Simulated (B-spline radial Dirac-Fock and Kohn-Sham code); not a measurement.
## X-ray scattering factor of Mn⁺

System: manganese as Mn⁺ in the configuration 1s2 2s2 2p6 3s2 3p6 3d5 4s1, inside a Watson sphere of charge -1 and radius 3 Å (a model of the Madelung potential; inside it an electron's potential energy is raised by 4.8 eV).

Level of theory: Dirac-Fock densities; an atomic code on a B-spline grid. f₀ is the Fourier transform of the spherical electron density, S the Waller-Hartree incoherent function, and s = sin θ/λ.

| s (Å⁻¹) | f₀ | S |
| --- | --- | --- |
| 0 | 24.000 | 0.000 |
| 0.05 | 23.530 | 0.650 |
| 0.1 | 22.318 | 2.028 |
| 0.15 | 20.742 | 3.466 |
| 0.2 | 19.069 | 4.860 |
| 0.25 | 17.417 | 6.218 |
| 0.3 | 15.838 | 7.500 |
| 0.35 | 14.367 | 8.677 |
| 0.4 | 13.033 | 9.752 |
| 0.45 | 11.853 | 10.732 |
| 0.5 | 10.832 | 11.628 |
| 0.6 | 9.238 | 13.178 |
| 0.7 | 8.133 | 14.432 |
| 0.8 | 7.367 | 15.434 |
| 0.9 | 6.808 | 16.246 |
| 1 | 6.360 | 16.927 |
| 1.1 | 5.963 | 17.520 |
| 1.2 | 5.586 | 18.051 |
| 1.4 | 4.849 | 18.979 |
| 1.6 | 4.142 | 19.755 |
| 1.8 | 3.504 | 20.394 |
| 2 | 2.962 | 20.910 |
| 2.5 | 2.037 | 21.791 |
| 3 | 1.563 | 22.320 |
| 3.5 | 1.319 | 22.682 |
| 4 | 1.171 | 22.959 |
| 5 | 0.956 | 23.363 |
| 6 | 0.769 | 23.622 |

f₀ starts at the number of electrons, 24, and has fallen to half at s ≈ 0.44 Å⁻¹. The sum of ⟨r²⟩ over the electrons is 26.61 bohr².

Values without a named source are computed, but for edge energies of neutral atoms, which are taken from tables.
